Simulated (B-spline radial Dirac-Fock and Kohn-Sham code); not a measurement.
**Core and valence levels of Lr⁶⁷⁺**

System: Lr⁶⁷⁺, [Ar] 3d10 4s2 4p6; nuclear rms radius 5.9465 fm (A = 266).

Calculated with a radial finite-basis atomic code, using relaxed Dirac-Fock hole states (ΔSCF) with Breit and QED corrections and a finite nucleus. The model has no electron correlation. Energies are counted from the vacuum level.

All terms are in eV, carry their sign (relaxation lowers the binding energy) and add up to the binding energy; ⟨r⟩ is the mean radius of the orbital in the initial state.

```
subshell  −ε (Koopmans)  relaxation    Breit  self-energy  vacuum polarisation  binding energy  ⟨r⟩ (bohr)
       K       158463.6      -72.16  -723.43      -550.71               164.82        157282.2       0.011
      L1        34585.1      -27.33   -97.68       -98.30                29.03         34390.8       0.047
      L2        33615.4      -33.59  -159.42       -15.17                 5.23         33412.4       0.037
      L3        26764.9      -25.55   -77.09        -9.24                -0.79         26652.2       0.049
      M1        12091.0       -6.21   -22.34       -23.79                 7.14         12045.8       0.122
      M2        11658.8       -7.37   -35.85        -4.39                 1.45         11612.7       0.113
      M3         9962.4       -5.29   -16.87        -2.78                -0.25          9937.2       0.133
      M4         9318.6       -7.34   -15.56         1.24                -0.29          9296.7       0.114
      M5         8999.0       -6.54   -10.66         0.47                -0.26          8982.0       0.119
      N1         5783.2       -0.81    -7.59        -7.98                 2.41          5769.3       0.244
      N2         5573.4       -0.99   -11.78        -1.46                 0.50          5559.6       0.239
      N3         4994.4       -0.70    -5.51        -0.97                -0.09          4987.2       0.267
```

For the deepest level, K (1s), the Breit terms make up -0.460 % of the binding energy, QED -0.245 % and orbital relaxation -0.046 %.

Spin-orbit splittings: 2p 6760.2 eV, 3p 1675.5 eV, 3d 314.7 eV, 4p 572.5 eV.

Going to the tabulated ground configuration of the next ion removes an electron from N3 (4p3/2), computed at 4987.2 eV. NIST lists 4990 ± 40 eV as the ionisation energy of this species (theoretical), +2.84 eV from the computed value, within the stated uncertainty.
